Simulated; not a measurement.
Trial structure: [C3]+, start arrangement: planar ring.

```xyz
3

C      0.9106     0.0000     0.0000
C     -0.4553     0.7886     0.0000
C     -0.4553    -0.7886     0.0000
```
Charge +1, spin multiplicity 2.

Level of theory: PBE/def2-TZVP, unrestricted as run.

After 11 energy evaluations the energy has fallen by 178.3 kJ/mol and the network of the start is kept, and the end is planar, 3 bonds (3 C with 2 neighbours). The end point (C2v): minimum.

Final geometry:
Bond lengths (Å): C1–C2 1.318, C1–C3 1.460, C2–C3 1.318; angles (°): C2–C1–C3 56.4, C1–C2–C3 67.2, C1–C3–C2 56.4.

<S²> is 0.88 against 0.75 for a pure state. The multiplicity was held at 2; other spin states were not compared, and one may lie lower. Bonds are judged by distance (1.2 times the sum of covalent radii, 1.32 for bridging hydrogen, 1.5 where pieces are held stiffly; atoms across a flat four-ring of two O, N, S or halogen bridges, and doubly bridged s-block atoms, are not joined).
